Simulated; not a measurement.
Species: U+. Configuration: [Rn] 5f4 7d1 (not the ground configuration).

Calculated with a radial shooting solver on a logarithmic mesh with Libxc functionals: Dirac Kohn-Sham, PBE, spin-unpolarised, spherical densities, point nucleus; open shells fill j = l - 1/2 first.

Energy parts (Ry):
| part | energy |
|---|---|
| total | -56164.9091 |
| kinetic | 68933.5061 |
| electron-nucleus | -145056.5531 |
| Hartree | 20915.5341 |
| exchange-correlation | -957.3962 |

Orbitals (lengths in bohr, moments of r in powers of bohr):
orbital,occ.,eigenvalue (Ry),<r>,small-component weight
1s1/2,2,-8514.086,0.01364,1.28e-01
2s1/2,2,-1590.256,0.05649,3.01e-02
2p1/2,2,-1532.994,0.04576,3.02e-02
2p3/2,4,-1251.501,0.05599,2.55e-02
3s1/2,2,-401.6132,0.1471,1.03e-02
3p1/2,2,-375.6860,0.1382,1.03e-02
3p3/2,4,-310.8232,0.1566,8.89e-03
3d3/2,4,-269.9585,0.1351,8.79e-03
3d5/2,6,-256.8074,0.1405,8.44e-03
4s1/2,2,-102.5532,0.3199,3.74e-03
4p1/2,2,-90.88980,0.3183,3.64e-03
4p3/2,4,-73.98217,0.3548,3.11e-03
4d3/2,4,-55.46359,0.3517,2.90e-03
4d5/2,6,-52.35623,0.3626,2.77e-03
4f5/2,6,-28.02403,0.3521,2.43e-03
4f7/2,8,-27.21477,0.3575,2.38e-03
5s1/2,2,-23.01091,0.6680,1.20e-03
5p1/2,2,-18.49619,0.6955,1.10e-03
5p3/2,4,-14.50938,0.7750,9.21e-04
5d3/2,4,-7.93021,0.8710,7.27e-04
5d5/2,6,-7.34250,0.8996,6.87e-04
6s1/2,2,-3.94991,1.490,2.83e-04
6p1/2,2,-2.67568,1.673,2.22e-04
6p3/2,4,-2.05222,1.914,1.69e-04
5f5/2,4,-0.70415,1.543,2.73e-04
5f7/2,0,-0.64845,1.602,2.58e-04
7d3/2,1,-0.25161,7.937,1.17e-05
7d5/2,0,-0.24565,8.073,1.17e-05

The highest occupied level is 7d3/2 at -3.423 eV. The configuration is held as typed, so some empty levels lie below it. Summed over all electrons, <r^2> = 128.5 bohr^2, which gives a Langevin (diamagnetic) susceptibility term of -102 x 10^-6 cm^3/mol. The density falls to 0.001 e/bohr^3 at r = 3.88 bohr.

Run on one thread of a shared host, so times are rough (Arm Neoverse V2): 0.24 s of CPU time, 0.24 s wall, 17 iterations on 2686 mesh points.
